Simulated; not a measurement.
Reactions of CH₆BGa (`[BH2][GaH][CH3]`).

Computed with an electronic-structure code on PBE0-D4/def2-TZVP structures; ΔE is electronic, products minus reactants. CCSD(T)/CBS adds triple-zeta CCSD(T) − MP2 to the extrapolated MP2 energy (def2 sets, frozen cores). This one scheme is used for every species. Functionals use def2-TZVPP. B3LYP here is the variant with VWN-RPA as its local correlation; programs differ in this. For Ga, Ge, Se outer-core shells are correlated without core-valence functions, which leaves a few kJ/mol of doubt a bond. Scalar relativity is left out up to krypton. One conformer a species, not always the lowest.

```tsv
reaction	CCSD(T)/CBS(def2) (eV)
`[BH2][GaH][CH3]` + HCl → `[CH3][GaH][Cl]` + BH₃	-1.52
`[BH2][GaH][CH3]` + H₂ → `[CH3][GaH2]` + BH₃	?
`[BH2][GaH][CH3]` + `BNCC=C` → `BN(B)CC=C` + `[CH3][GaH2]`	?
`[BH2][GaH][CH3]` + `NCF` → `[CH3][GaH][NH]CF` + BH₃	-0.70
`[BH2][GaH][CH3]` + `[CH3][GeH3]` → `[BH2][GaH][GeH2][CH3]` + CH₄	-0.57
`[BH2][GaH][CH3]` + `CO[SiH2][SeH]` → `CO[SiH2][Se]C` + `[BH2][GaH2]`	0.37
`[BH2][GaH][CH3]` + `OC(F)F` → `COC(F)F` + `[BH2][GaH2]`	0.92
`[BH2][GaH][CH3]` + CH₃OH → `C[O][GaH][CH3]` + BH₃	-0.84
`[BH2][GaH][CH3]` + `C=CS` → `BSC=C` + `[CH3][GaH2]`	?
`[BH2][GaH][CH3]` + `N=CO` → `BOC=N` + `[CH3][GaH2]`	-1.28
```

**Question.** Fill in the missing values. (Best estimate.)

**Answer.** Computed: `[BH2][GaH][CH3]` + H₂ → `[CH3][GaH2]` + BH₃: -0.26 eV; `[BH2][GaH][CH3]` + `BNCC=C` → `BN(B)CC=C` + `[CH3][GaH2]`: -1.15 eV; `[BH2][GaH][CH3]` + `C=CS` → `BSC=C` + `[CH3][GaH2]`: -1.25 eV.

Largest T1 diagnostic: 0.015, for `BOC=N`.

Wall-clock times of runs on species here (2 to 15 atoms): PBE0-D4/def2-TZVPP single point (24 runs), 0.05 to 7.5 s each on 2 to 4 threads, plus one NVIDIA H100 GPU for one of the runs; PBE0-D4/def2-TZVP vibrational analysis (22 runs), 0.15 s to 3.9 min each on 2 to 4 threads, plus one NVIDIA H100 GPU for 2 of the runs. They ran on various AMD EPYC, Arm Neoverse and Intel Xeon processors (where recorded). Some hosts and some GPUs were shared, and the program was a development build.
